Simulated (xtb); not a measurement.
C$_{7}$H$_{15}$, charge +1, singlet, at a GFN2-xTB geometry (a state made from the parent by changing its charge); GFN1-xTB with ALPB(toluene) (xtb).

Input for xtb:
```
$ xtb mol.xyz --gfn 1 --chrg 1 --alpb toluene --json

# file mol.xyz
22

C      3.27790449    -0.65878401    -0.14797488
C      2.41774014     0.44606311     0.19199550
C      1.25602984     0.34861045     1.00834560
C      0.27062355     0.08915205    -0.20998507
C     -1.16049125     0.16520136     0.33253252
C     -2.14559744    -0.15446643    -0.79515247
C     -3.57157510    -0.09230389    -0.25876775
H      2.94274901    -1.61649620     0.24357982
H      4.26082959    -0.42724700     0.28846558
H      3.48590244    -0.71398444    -1.21984346
H      2.64177690     1.40622676    -0.26336795
H      1.21970069    -0.50582601     1.67946187
H      0.95319400     1.26817544     1.50237319
H      0.38869201     0.83947392    -0.99259473
H      0.45664350    -0.89866102    -0.62901747
H     -1.36515437     1.16326665     0.72007792
H     -1.28828776    -0.55153607     1.14423538
H     -2.02750996     0.56441334    -1.60688440
H     -1.94758475    -1.15130467    -1.19123823
H     -3.80176570     0.89933724     0.12135135
H     -4.26703095    -0.32196232    -1.06197173
H     -3.71995989    -0.81471128     0.53941242
```

**Question.** What does xtb print? Leave out banner, timings and long lists.

**Answer.** 
```
   ID    Z sym.   atoms
    1    6 C      1-7
    2    1 H      8-22

           -------------------------------------------------
          |                Calculation Setup                |
           -------------------------------------------------

           -------------------------------------------------
          |                 G F N 1 - x T B                 |
           -------------------------------------------------

      * Solvation model:               ALPB
        Solvent                        toluene
        Parameter file                 internal GFN1-xTB/ALPB
        Dielectric constant                2.3741E+00
        Reference state                gsolv [1 M gas/solution]
        Free energy shift                  3.5550E-03 Eh       2.2308E+00 kcal/mol
        Temperature                        2.9815E+02 K
        Density                            8.6700E-01 kg/L
        Solvent mass                       9.2140E+01 g/mol
        Interaction kernel             P16
        Born radius scaling (c1)           1.4996E+00
        Born radii integrator          GBOBC
        Born offset                        0.0000E+00 a0       0.0000E+00 AA
        H-bond correction              false
        Ion screening                  false
        Surface tension                    1.0000E-05 Eh       1.5569E+01 dyn/cm
        Grid points                               230 per atom

          ...................................................
          :                      SETUP                      :
          :.................................................:
          :  # basis functions                  58          :
          :  # atomic orbitals                  58          :
          :  # shells                           44          :
          :  # electrons                        42          :
          :  # halogen bonds                     0          :
          :  max. iterations                   250          :
          :  Hamiltonian                  GFN1-xTB          :
          :  restarted?                      false          :
          :  GBSA solvation                   true          :
          :  PC potential                    false          :
          :  electronic temp.          300.0000000     K    :
          :  accuracy                    1.0000000          :
          :  -> integral cutoff          0.2500000E+02      :
          :  -> integral neglect         0.1000000E-07      :
          :  -> SCF convergence          0.1000000E-05 Eh   :
          :  -> wf. convergence          0.2000000E-04 e    :
          :  Broyden damping             0.4000000          :
          :  net charge                          1          :
          :  unpaired electrons                  0          :
          ...................................................

 iter      E             dE          RMSdq      gap      omega  full diag
   1    -22.6920339 -0.226920E+02  0.769E+00    4.03       0.0  T
   2    -22.7726354 -0.806015E-01  0.461E+00    2.38       1.0  T
   3    -22.7734082 -0.772768E-03  0.884E-01    1.97       1.0  T
   4    -22.7757184 -0.231023E-02  0.145E-01    1.76       1.0  T
   5    -22.7760513 -0.332930E-03  0.483E-02    1.94       1.0  T
   6    -22.7760856 -0.342809E-04  0.124E-02    1.91       1.7  T
   7    -22.7760886 -0.297311E-05  0.446E-03    1.93       4.8  T
   8    -22.7760889 -0.356766E-06  0.277E-04    1.93      76.9  T
   9    -22.7760889 -0.856001E-09  0.722E-05    1.93     295.4  T
  10    -22.7760889 -0.438298E-10  0.147E-05    1.93    1446.5  T

   *** convergence criteria satisfied after 10 iterations ***

         :::::::::::::::::::::::::::::::::::::::::::::::::::::
         ::                     SUMMARY                     ::
         :::::::::::::::::::::::::::::::::::::::::::::::::::::
         :: total energy             -22.440460523957 Eh    ::
         :: total w/o Gsasa/hb       -22.432913730953 Eh    ::
         :: gradient norm              0.011237680799 Eh/a0 ::
         :: HOMO-LUMO gap              1.927105757302 eV    ::
         ::.................................................::
         :: SCC energy               -22.776088948507 Eh    ::
         :: -> electrostatic           0.104248757670 Eh    ::
         :: -> Gsolv                  -0.053003994245 Eh    ::
         ::    -> Gelec               -0.045457201241 Eh    ::
         ::    -> Gsasa               -0.011101773099 Eh    ::
         ::    -> Ghb                  0.000000000000 Eh    ::
         ::    -> Gshift               0.003554980094 Eh    ::
         :: repulsion energy           0.343728228799 Eh    ::
         :: dispersion energy         -0.008099804250 Eh    ::
         :: halogen bond corr.         0.000000000000 Eh    ::
         :: add. restraining           0.000000000000 Eh    ::
         :: total charge               1.000000000000 e     ::
         :::::::::::::::::::::::::::::::::::::::::::::::::::::

           -------------------------------------------------
          |                Property Printout                |
           -------------------------------------------------

    * Orbital Energies and Occupations

         #    Occupation            Energy/Eh            Energy/eV
      -------------------------------------------------------------
         1        2.0000           -0.7938763             -21.6025
       ...           ...                  ...                  ...
         9        2.0000           -0.6589976             -17.9322
        10        2.0000           -0.6500455             -17.6886
        11        2.0000           -0.6400866             -17.4176
        12        2.0000           -0.6197204             -16.8634
        13        2.0000           -0.6177644             -16.8102
        14        2.0000           -0.6090164             -16.5722
        15        2.0000           -0.5966991             -16.2370
        16        2.0000           -0.5930980             -16.1390
        17        2.0000           -0.5771454             -15.7049
        18        2.0000           -0.5636730             -15.3383
        19        2.0000           -0.5460453             -14.8586
        20        2.0000           -0.5369413             -14.6109
        21        2.0000           -0.5325362             -14.4910 (HOMO)
        22                         -0.4617164             -12.5639 (LUMO)
        23                         -0.2345599              -6.3827
        24                         -0.2234332              -6.0799
        25                         -0.2133078              -5.8044
        26                         -0.1947917              -5.3006
        27                         -0.1771551              -4.8206
        28                         -0.1706533              -4.6437
        29                         -0.1650152              -4.4903
        30                         -0.1628193              -4.4305
        31                         -0.1570370              -4.2732
        32                         -0.1475186              -4.0142
       ...                                ...                  ...
        58                          0.4237477              11.5308
      -------------------------------------------------------------
                  HL-Gap            0.0708198 Eh            1.9271 eV
             Fermi-level           -0.4971263 Eh          -13.5275 eV

  Mulliken/CM5 charges         n(s)   n(p)   n(d)
     1C    -0.08732 -0.23441   1.019  3.068  0.000
     2C     0.17489  0.10397   1.162  2.663  0.000
     3C    -0.02814 -0.13667   1.045  2.983  0.000
     4C     0.00365 -0.10789   1.064  2.932  0.000
     5C    -0.03262 -0.14516   1.045  2.987  0.000
     6C    -0.03471 -0.14885   1.033  3.002  0.000
     7C    -0.08205 -0.23518   1.009  3.073  0.000
     8H     0.08823  0.14111   0.912  0.000  0.000
     9H     0.14407  0.19551   0.856  0.000  0.000
    10H     0.11695  0.16844   0.883  0.000  0.000
    11H     0.10228  0.15818   0.898  0.000  0.000
    12H     0.08780  0.14409   0.912  0.000  0.000
    13H     0.09454  0.15065   0.905  0.000  0.000
    14H     0.06543  0.12241   0.935  0.000  0.000
    15H     0.06213  0.11928   0.938  0.000  0.000
    16H     0.05158  0.10777   0.948  0.000  0.000
    17H     0.05090  0.10719   0.949  0.000  0.000
    18H     0.04070  0.09606   0.959  0.000  0.000
    19H     0.04025  0.09563   0.960  0.000  0.000
    20H     0.04316  0.09548   0.957  0.000  0.000
    21H     0.05529  0.10709   0.945  0.000  0.000
    22H     0.04297  0.09528   0.957  0.000  0.000

Wiberg/Mayer (AO) data.
largest (>0.10) Wiberg bond orders for each atom

 ---------------------------------------------------------------------------
     #   Z sym  total        # sym  WBO       # sym  WBO       # sym  WBO
 ---------------------------------------------------------------------------
     1   6 C    3.984 --     2 C    1.174     8 H    0.974    10 H    0.923
                             9 H    0.870
     2   6 C    3.756 --     3 C    1.224     1 C    1.174    11 H    0.964
                             4 C    0.199
     3   6 C    3.979 --     2 C    1.224    12 H    0.964    13 H    0.957
                             4 C    0.786
     4   6 C    3.945 --    15 H    0.979    14 H    0.970     5 C    0.954
                             3 C    0.786     2 C    0.199
     5   6 C    3.974 --     6 C    0.979    17 H    0.978    16 H    0.977
                             4 C    0.954
     6   6 C    3.986 --     7 C    1.002    18 H    0.979    19 H    0.979
                             5 C    0.979
     7   6 C    3.974 --     6 C    1.002    20 H    0.986    22 H    0.986
                            21 H    0.977
     8   1 H    0.991 --     1 C    0.974
     9   1 H    0.972 --     1 C    0.870
    10   1 H    0.985 --     1 C    0.923
    11   1 H    0.993 --     2 C    0.964
    12   1 H    0.995 --     3 C    0.964
    13   1 H    0.996 --     3 C    0.957
    14   1 H    1.000 --     4 C    0.970
    15   1 H    1.001 --     4 C    0.979
    16   1 H    1.001 --     5 C    0.977
    17   1 H    1.001 --     5 C    0.978
    18   1 H    1.002 --     6 C    0.979
    19   1 H    1.002 --     6 C    0.979
    20   1 H    1.000 --     7 C    0.986
    21   1 H    0.994 --     7 C    0.977
    22   1 H    1.000 --     7 C    0.986
 ---------------------------------------------------------------------------

Topologies differ in total number of bonds
Writing topology from bond orders to xtbtopo.mol

 dipole moment from electron density (au)
     X       Y       Z
   3.0197   0.2114   0.1216  total (Debye):    7.700

           -------------------------------------------------
          | TOTAL ENERGY              -22.440460523957 Eh   |
          | GRADIENT NORM               0.011237680799 Eh/α |
          | HOMO-LUMO GAP               1.927105757302 eV   |
           -------------------------------------------------

normal termination of xtb
```
